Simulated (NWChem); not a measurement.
System: Al2H2F4; SMILES of its parts [F][AlH][F].[F][AlH][F]

```xyz
8

Al     0.0000     1.2669     0.0000
Al     0.0000    -1.2669     0.0000
H      0.0000     0.0000     1.1800
F      1.4569     2.0432     0.0000
F     -1.4569     2.0432     0.0000
H      0.0000     0.0000    -1.1800
F      1.4569    -2.0432     0.0000
F     -1.4569    -2.0432     0.0000
```
Atoms are numbered in this order, from 1.

Computed with NWChem. Pople sets run with spherical d functions. STO-3G and 3-21G are far too small for this property and stand as cheap habits. Structure relaxed at the PBE0/def2-SVP level. Vertical excitations in the gas phase; the lowest state need not have the same character in each row.

```json
[
 {"level": "PBE/3-21G, TDA", "basis functions": "66", "lowest excitation, singlet (eV)": "6.26", "oscillator strength of that lowest state": "0.000", "orbital gap (eV)": "6.17"},
 {"level": "PBE/6-31G*, TDA", "basis functions": "96", "lowest excitation, singlet (eV)": "6.43", "oscillator strength of that lowest state": "0.000", "orbital gap (eV)": "6.30"},
 {"level": "PBE/6-31+G*, TDA", "basis functions": "120", "lowest excitation, singlet (eV)": "6.46", "oscillator strength of that lowest state": "0.000", "orbital gap (eV)": "6.30"},
 {"level": "PBE/def2-SVP, TDA", "basis functions": "102", "lowest excitation, singlet (eV)": "6.51", "oscillator strength of that lowest state": "0.000", "orbital gap (eV)": "6.36"}
]
```
